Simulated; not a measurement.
Values are calculated unless marked as measured or tabulated.
Db+, configuration [Rn] 5f14 6d2 7s2 (the NIST ground configuration). Level of theory: scalar-relativistic Kohn-Sham, r2SCAN, spin-unpolarised, spherical densities, finite nucleus; meta-GGA in the generalised Kohn-Sham scheme; Fermi nuclear charge, rms radius 5.96 fm (estimated from 0.836 A^(1/3) + 0.57 fm) (a radial shooting solver on a logarithmic mesh with Libxc functionals). Some entries of the table are withheld. Estimate them.

orbital  occ.  eigenvalue (hartree)  <1/r> (bohr^-1)
1s          2             -5946.192            159.7
2s          2             -1175.338              (1)
2p          6             -921.1114            28.73
3s          2             -309.8365            13.68
3p          6             -241.0921              (2)
3d         10             -193.3116            10.19
4s          2             -85.54444            5.989
4p          6             -63.17868            5.047
4d         10             -44.88029            4.535
4f         14             -27.01519            4.185
5s          2             -20.78926            2.786
5p          6                   (3)            2.337
5d         10              -7.11866            1.979
6s          2              -3.46696            1.206
6p          6              -1.71666           0.9226
5f         14              -1.21030            1.468
7s          2              -0.49713           0.4313
6d          2              -0.38987           0.5635

Answer. 
(1) 2s <1/r> (bohr^-1): 37.75
(2) 3p <1/r> (bohr^-1): 11.21
(3) 5p eigenvalue (hartree): -13.55837

Cost: the calculation behind this needed 0.2 s on one thread (processor not recorded).
